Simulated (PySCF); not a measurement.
Species: C10H9 (doublet state).
Bonds: C1–C2 (double), C2–C3, C3–C4 (double), C3–C5, C5–C6 (aromatic), C6–C7 (aromatic), C7–C8 (aromatic), C8–C9 (aromatic), C9–C10 (aromatic), C5–C10 (aromatic). Hydrogens: H11, H12 on C1; H13, H14 on C4; H15 on C6; H16 on C7; H17 on C8; H18 on C9; H19 on C10.

A GFN2-xTB structure was refined with PBE0-D3(BJ)/def2-SVP geometry optimisation, gas phase in PySCF 2.14.0. Its GFN2-xTB values:

```
 coordinate  GFN2-xTB
      C1=C2   1.287 Å
     C1–H11   1.084 Å
     C1–H12   1.084 Å
      C2–C3   1.357 Å
      C3=C4   1.383 Å
      C3–C5   1.482 Å
     C4–H13   1.072 Å
     C4–H14   1.075 Å
      C5–C6   1.395 Å
      C6–C7   1.381 Å
     C6–H15   1.081 Å
      C7–C8   1.385 Å
     C7–H16   1.080 Å
     C8–H17   1.080 Å
   C1–C2–C3    178.6°
   C2–C3–C4    119.1°
   C2–C3–C5    117.9°
   C3–C5–C6    119.7°
  C3–C5–C10    122.2°
   C4–C3–C5    123.0°
   C5–C6–C7    121.0°
  C6–C5–C10    118.1°
C2–C3–C5–C6       -2°
```

Q: How do these coordinates change at the PBE0-D3(BJ)/def2-SVP level?

A: 
```json
{"coordinate": "C3=C4", "PBE0-D3(BJ)/def2-SVP (Å or °)": "1.402", "change": "+0.019"}
{"coordinate": "C4–H13", "PBE0-D3(BJ)/def2-SVP (Å or °)": "1.089", "change": "+0.017"}
{"coordinate": "C1=C2", "PBE0-D3(BJ)/def2-SVP (Å or °)": "1.303", "change": "+0.016"}
{"coordinate": "C4–H14", "PBE0-D3(BJ)/def2-SVP (Å or °)": "1.090", "change": "+0.015"}
{"coordinate": "C1–H11", "PBE0-D3(BJ)/def2-SVP (Å or °)": "1.099", "change": "+0.015"}
{"coordinate": "C1–H12", "PBE0-D3(BJ)/def2-SVP (Å or °)": "1.099", "change": "+0.015"}
{"coordinate": "C3–C5", "PBE0-D3(BJ)/def2-SVP (Å or °)": "1.495", "change": "+0.013"}
{"coordinate": "C7–H16", "PBE0-D3(BJ)/def2-SVP (Å or °)": "1.093", "change": "+0.013"}
{"coordinate": "C8–H17", "PBE0-D3(BJ)/def2-SVP (Å or °)": "1.092", "change": "+0.012"}
{"coordinate": "C6–H15", "PBE0-D3(BJ)/def2-SVP (Å or °)": "1.092", "change": "+0.011"}
{"coordinate": "C6–C7", "PBE0-D3(BJ)/def2-SVP (Å or °)": "1.391", "change": "+0.010"}
{"coordinate": "C7–C8", "PBE0-D3(BJ)/def2-SVP (Å or °)": "1.394", "change": "+0.009"}
{"coordinate": "C5–C6", "PBE0-D3(BJ)/def2-SVP (Å or °)": "1.402", "change": "+0.007"}
{"coordinate": "C2–C3", "PBE0-D3(BJ)/def2-SVP (Å or °)": "1.362", "change": "+0.005"}
{"coordinate": "C2–C3–C5", "PBE0-D3(BJ)/def2-SVP (Å or °)": "118.8", "change": "+0.9"}
{"coordinate": "C4–C3–C5", "PBE0-D3(BJ)/def2-SVP (Å or °)": "122.2", "change": "-0.8"}
{"coordinate": "C3–C5–C6", "PBE0-D3(BJ)/def2-SVP (Å or °)": "120.4", "change": "+0.7"}
{"coordinate": "C3–C5–C10", "PBE0-D3(BJ)/def2-SVP (Å or °)": "121.6", "change": "-0.6"}
{"coordinate": "C1–C2–C3", "PBE0-D3(BJ)/def2-SVP (Å or °)": "178.8", "change": "+0.2"}
{"coordinate": "C6–C5–C10", "PBE0-D3(BJ)/def2-SVP (Å or °)": "118.0", "change": "-0.1"}
{"coordinate": "C5–C6–C7", "PBE0-D3(BJ)/def2-SVP (Å or °)": "121.1", "change": "+0.1"}
{"coordinate": "C2–C3–C4", "PBE0-D3(BJ)/def2-SVP (Å or °)": "119.0", "change": "-0.1"}
{"coordinate": "C2–C3–C5–C6", "PBE0-D3(BJ)/def2-SVP (Å or °)": "-5", "change": "-3"}
```

The energy falls by 0.074 eV over 8 energy and gradient evaluations, the largest force component goes from 0.0112 to 3.0e-04 Eh/bohr, and the atoms move by 0.056 Å rms after alignment. The bond that changes most is C3=C4 (ends: carbon bonded to 3 C; carbon bonded to C and 2 H), which lengthens by 0.019 Å. Bonds longer at the end by more than 0.005 Å: 18 of 19; shorter: 0. Rotational constants go from 2806, 960.4, 719.0 to 2777, 939.1, 705.9 MHz.

The run used 185 basis functions and 66 SCF cycles in all. Hardware: one thread of an Arm Neoverse V1, on a shared host. Cost: 3.7 min wall.

No PBE0-D3(BJ)/def2-SVP frequencies stand behind this structure, so it isn't proved a minimum. ⟨S²⟩ = 0.799 (exact for a doublet: 0.75).

The values belong to the conformer `[CH2:1]=[C:2][C:3](=[CH2:4])[c:5]1[cH:6][cH:7][cH:8][cH:9][cH:10]1`: C2–C3–C5–C6 -5°.
